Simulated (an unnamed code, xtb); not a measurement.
**Two structures of C2H3Cl3Sn**

We compare a, a singlet given by its coordinates, with b, `C=[CH][Sn]([Cl])([Cl])[Cl]`, a singlet. Both are gas-phase species (loosely bound parts included), relaxed with PBE0-D4/def2-SVP.

a (Å):

```xyz
9

C     0.0032   -1.2783    2.4445
C    -1.1735   -0.7065    2.2364
Cl    0.6364   -2.5324    1.4024
Cl   -1.9231   -1.6318   -1.2671
Cl    0.6456    0.7918   -0.4581
Sn    0.4828   -1.4231   -1.3725
H     0.7007   -1.0314    3.2466
H    -1.4986    0.0811    2.9203
H    -1.8181   -0.9729    1.3947
```

Close contacts (Å): C1–C2 1.32, C1–Cl3 1.75, Cl3–Sn6 2.99, Cl4–Sn6 2.42, Cl5–Sn6 2.40, C1–H7 1.09, C2–H8 1.09, C2–H9 1.09.

b (Å):

```xyz
9

C     0.1946   -1.6912    0.2924
C    -0.3805   -0.5575    0.6937
Cl   -1.9488    2.1918   -1.2581
Cl    1.4264    0.7601   -2.1348
Cl    0.9821    2.8944    0.9402
Sn   -0.0186    1.2370   -0.3611
H     0.8593   -1.7343   -0.5773
H     0.0192   -2.6329    0.8254
H    -1.0453   -0.5138    1.5627
```

**Question.** Estimate E(b) − E(a) at the level CCSD(T)/def2-SVP + ΔMP2/def2-TZVPP.

**Answer.** Calculated at CCSD(T)/def2-SVP + ΔMP2/def2-TZVPP: E(b) − E(a) = −0.577 eV, so structure b lies lower.

How the difference moves with the method:

| level | geometry | E(b) − E(a) (eV) | departure from the last row (eV) | job, with rough time for the two |
| --- | --- | --- | --- | --- |
| PBE0-D4/def2-SVP | PBE0-D4/def2-SVP | −0.469 | +0.108 | optimisation, 2.3 min |
| HF/def2-SVP | PBE0-D4/def2-SVP | −0.824 | −0.247 | part of the CCSD(T) run |
| MP2/def2-SVP | PBE0-D4/def2-SVP | −0.894 | −0.317 | part of the CCSD(T) run |
| CCSD(T)/def2-SVP | PBE0-D4/def2-SVP | −0.751 | −0.174 | single point |
| CCSD(T)/def2-SVP + ΔMP2/def2-TZVPP | PBE0-D4/def2-SVP | −0.577 |  | single point, 87 s |

The levels shown agree on the order. The largest departure from CCSD(T)/def2-SVP + ΔMP2/def2-TZVPP is that of MP2/def2-SVP, 0.317 eV. Levels run at GFN2-xTB geometries aren't shown. The last row adds to CCSD(T) the change of the MP2 difference between the two basis sets, here +0.174 eV, a large step that makes the value less sure.

With thermal terms from frequencies at re-optimised GFN2-xTB minima (ideal gas, soft modes damped towards free rotors, one conformer each, 298.15 K, 1 atm): on the last row, ΔE + ΔZPE = −0.618, ΔH = −0.615, ΔG = −0.604 eV.

The correlated steps freeze 21 core orbitals; the filled d shell of Sn is correlated, in a basis made for valence electrons. Atoms past krypton carry core potentials in the def2 sets and no spin–orbit term is included. Codes used: unnamed code, xtb 6.7.1; the last row on 2 threads of Arm Neoverse V1 on a shared host.

Wall-clock times with 9 atoms in the input: unnamed code (10 runs), 0.8 to 91 s each. They ran on 2 threads of Arm Neoverse V1. The machines were shared with other jobs. The unnamed code was a development build.
